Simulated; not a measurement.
Values are calculated unless marked as measured or tabulated.
Rf+, configuration [Rn] 5f14 6d1 7s2. Level of theory: scalar-relativistic Kohn-Sham, LDA (Slater exchange, VWN5 correlation), spin-polarised, spherical densities, finite nucleus; open shells are filled with parallel spins first (spin-orbit coupling, left out, can overturn this in heavy ions); Fermi nuclear charge, rms radius 5.95 fm (estimated from 0.836 A^(1/3) + 0.57 fm) (a radial shooting solver on a logarithmic mesh with Libxc functionals).

Unscreened Slater integrals over Kohn-Sham orbitals (eV). They are taken over the spin-up orbitals.

F0(6d,6d): 10.184
F2(6d,6d): 5.2718
F4(6d,6d): 3.4540
F0(6d,7s): 8.9053
G2(6d,7s): 3.6356
F0(6d,5f): 13.000
F2(6d,5f): 3.5806
F4(6d,5f): 1.7587
G1(6d,5f): 1.6196
G3(6d,5f): 1.2680
G5(6d,5f): 0.96953
F0(6d,6p): 12.244
F2(6d,6p): 5.4984
G1(6d,6p): 5.8383
G3(6d,6p): 3.6274
F0(7s,7s): 8.1815
F0(7s,5f): 10.395
G3(7s,5f): 0.50421
F0(7s,6p): 9.9663
G1(7s,6p): 1.1319
F0(5f,5f): 26.305
F2(5f,5f): 13.086
F4(5f,5f): 8.5798
F6(5f,5f): 6.3168
F0(5f,6p): 19.508
F2(5f,6p): 8.1451
G2(5f,6p): 4.7960
G4(5f,6p): 3.6088
F0(6p,6p): 16.844
F2(6p,6p): 9.1918

Derived for the open shells (J is the average intra-shell exchange parameter used in DFT+U). 6d: Racah B = F2/49 - 5 F4/441 = 0.06843 eV, C = 35 F4/441 = 0.2741 eV, C/B = 4.01, F4/F2 = 0.655, J = (F2 + F4)/14 = 0.6233 eV.

Time and hardware: the calculation behind this took 6.5 s (wall time) on one thread (processor not recorded).
